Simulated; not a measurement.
C₆H₁₄B, charge +1, singlet, at a GFN2-xTB geometry (a state made from the parent by changing its charge). Base run: CCSD(T)/6-31G.

Input for the program:
Input:
```yaml
crystal:
  periodic: [false, false, false]
  atoms:
    - {symbol: C, position_ang: [-2.32616295, -1.08860947, 0.55634532]}
    - {symbol: C, position_ang: [-1.34362970, -0.70306038, -0.43238568]}
    - {symbol: B, position_ang: [0.05146524, -0.22426820, -0.22094325]}
    - {symbol: C, position_ang: [0.35849703, 1.32689589, -0.03041121]}
    - {symbol: C, position_ang: [-0.80759632, 2.28514476, 0.15813104]}
    - {symbol: C, position_ang: [1.29928609, -1.21794760, -0.21644164]}
    - {symbol: C, position_ang: [2.67752649, -0.61603859, -0.00734129]}
    - {symbol: H, position_ang: [-1.94350072, -1.10742686, 1.57286319]}
    - {symbol: H, position_ang: [-3.18105641, -0.40227735, 0.49152355]}
    - {symbol: H, position_ang: [-2.77147817, -2.05409315, 0.29082265]}
    - {symbol: H, position_ang: [-1.71325019, -0.72706126, -1.45692747]}
    - {symbol: H, position_ang: [0.92898514, 1.61354039, -0.91999808]}
    - {symbol: H, position_ang: [1.05139283, 1.42536779, 0.80877176]}
    - {symbol: H, position_ang: [-1.47378036, 2.28506970, -0.70048760]}
    - {symbol: H, position_ang: [-0.41937976, 3.29461408, 0.28059690]}
    - {symbol: H, position_ang: [-1.38192065, 2.04476944, 1.04908082]}
    - {symbol: H, position_ang: [1.28050917, -1.75765258, -1.16725081]}
    - {symbol: H, position_ang: [1.10899677, -1.96940341, 0.55507275]}
    - {symbol: H, position_ang: [3.42028447, -1.41076326, -0.05522584]}
    - {symbol: H, position_ang: [2.76733441, -0.14169839, 0.96624108]}
    - {symbol: H, position_ang: [2.92201324, 0.11004846, -0.77774603]}
basis:
  gaussian:
    orbitals: 6-31G
total_charge: 1
magnetization: {spin_polarized: false}
correlation: {method: ccsd_t}
```

Variants of this job, named by their change:

```json
[
 {"change": "base", "ΔE vs base (kcal/mol)": "0.000", "MP2 correlation (Eh)": "-0.57589", "CC correlation without the perturbative part (Eh)": "-0.66144", "basis functions": "91", "core-seconds (rough)": "30"},
 {"change": "electrons = outside_noble_gas", "ΔE vs base (kcal/mol)": "0.000", "MP2 correlation (Eh)": "-0.57589", "CC correlation without the perturbative part (Eh)": "-0.66144", "basis functions": "91", "core-seconds (rough)": "20"},
 {"change": "accuracy = high", "ΔE vs base (kcal/mol)": "-0.013", "MP2 correlation (Eh)": "-0.57589", "CC correlation without the perturbative part (Eh)": "-0.66144", "basis functions": "91", "core-seconds (rough)": "60"},
 {"change": "method = rpa", "ΔE vs base (kcal/mol)": "-3.53", "MP2 correlation (Eh)": "-", "CC correlation without the perturbative part (Eh)": "-", "basis functions": "91", "core-seconds (rough)": "4"},
 {"change": "electrons = all", "ΔE vs base (kcal/mol)": "-5.77", "MP2 correlation (Eh)": "-0.58553", "CC correlation without the perturbative part (Eh)": "-0.67046", "basis functions": "91", "core-seconds (rough)": "40"},
 {"change": "method = bccd", "ΔE vs base (kcal/mol)": "12.07", "MP2 correlation (Eh)": "-0.57589", "CC correlation without the perturbative part (Eh)": "-0.66000", "basis functions": "91", "core-seconds (rough)": "20"},
 {"change": "reference functional = pbe0", "ΔE vs base (kcal/mol)": "1.74", "MP2 correlation (Eh)": "-", "CC correlation without the perturbative part (Eh)": "-0.68189", "basis functions": "91", "core-seconds (rough)": "20"},
 {"change": "method = bccd_t", "ΔE vs base (kcal/mol)": "-0.056", "MP2 correlation (Eh)": "-0.57589", "CC correlation without the perturbative part (Eh)": "-0.66000", "basis functions": "91", "core-seconds (rough)": "30"},
 {"change": "method = ccsd", "ΔE vs base (kcal/mol)": "11.17", "MP2 correlation (Eh)": "-0.57589", "CC correlation without the perturbative part (Eh)": "-0.66144", "basis functions": "91", "core-seconds (rough)": "10"},
 {"change": "diis_vectors = 4", "ΔE vs base (kcal/mol)": "0.000", "MP2 correlation (Eh)": "-0.57589", "CC correlation without the perturbative part (Eh)": "-0.66144", "basis functions": "91", "core-seconds (rough)": "20"}
]
```
